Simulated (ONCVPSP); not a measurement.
Building the ONCV potential for indium (In) (PW91, scalar-relativistic).

Input for ONCVPSP 4.0.1:

```
# ATOM AND REFERENCE CONFIGURATION
# atsym  z   nc   nv     iexc    psfile
  In 49.00    9    1  -109134      upf
#
#   n    l    f
    1    0    2.00
    2    0    2.00
    2    1    6.00
    3    0    2.00
    3    1    6.00
    3    2   10.00
    4    0    2.00
    4    1    6.00
    4    2   10.00
    5    0    1.50
#
# PSEUDOPOTENTIAL AND OPTIMIZATION
# lmax
    2
#
#   l,   rc,      ep,       ncon, nbas, qcut
    0    1.60    0.00    4    7    4.20
    1    1.35    0.29    4    8    5.50
    2    1.60    0.08    4    9    5.70
#
# LOCAL POTENTIAL
# lloc, lpopt,  rc(5),   dvloc0
    4    5    1.05    4.00
#
# VANDERBILT-KLEINMAN-BYLANDER PROJECTORs
# l, nproj, debl
    0    2    0.70
    1    3    1.00
    2    2    0.60
#
# MODEL CORE CHARGE
# icmod, fcfact, rcfact
    3    2.00    1.65
#
# LOG DERIVATIVE ANALYSIS
# epsh1, epsh2, depsh
   -2.00    5.00    0.02
#
# OUTPUT GRID
# rlmax, drl
    6.00    0.01
#
# TEST CONFIGURATIONS
# ncnf
    4
# nvcnf
#   n    l    f
    2
    5    0    2.00
    5    1    1.00
#
    1
    5    0    2.00
#
    1
    5    0    1.00
#
    2
    5    0    1.00
    5    1    1.00
#
```

Command:

```bash
oncvpsp.x < In.dat > In.out
```

Output (shortened: citation, most of the input echo, consistency checks and plot data are left out):

```
ONCVPSP  (Optimized Norm-Conservinng Vanderbilt PSeudopotential)
scalar-relativistic version 4.0.1

#   n    l    f        energy (Ha)
    1    0    2.00    -1.0205512E+03
    2    0    2.00    -1.5320475E+02
    2    1    6.00    -1.3756798E+02
    3    0    2.00    -2.9447259E+01
    3    1    6.00    -2.4326602E+01
    3    2   10.00    -1.6373493E+01
    4    0    2.00    -4.8642084E+00
    4    1    6.00    -3.3382330E+00
    4    2   10.00    -1.1485535E+00
    5    0    1.50    -7.0925654E-01

Reference configufation results
  iterations    23
  all-electron total energy (Ha)   -5.88200363D+03

Begin loop to  construct optimized pseudo wave functions
and semi-local pseudopoentials for all angular momenta

WARNING wellstate: negative energy specified for n= 6 l=  0
WARNING scattering state with energy  0.25000000
WARNING will be used for the first projector

   Wellstate for l =  0  n =  6
     eigenvalue =   0.2500
     asymptotic potential =   0.7500
     half-point radius =  3.7650

Calculating optimized projector #   1

 for l=   0

    Fraction of norm inside rc  0.140440
    Optimizing pswf for qcut=   4.21 a_B^-1,  ecut=   8.86 Ha

optimize: ERROR ps0norm > uunorm, code will stop
```

The run stopped because the continuity conditions at rc already need more norm inside rc than the all-electron wave has, so norm conservation cannot be met.

The run took about 0.42 s on one core of a shared server CPU.
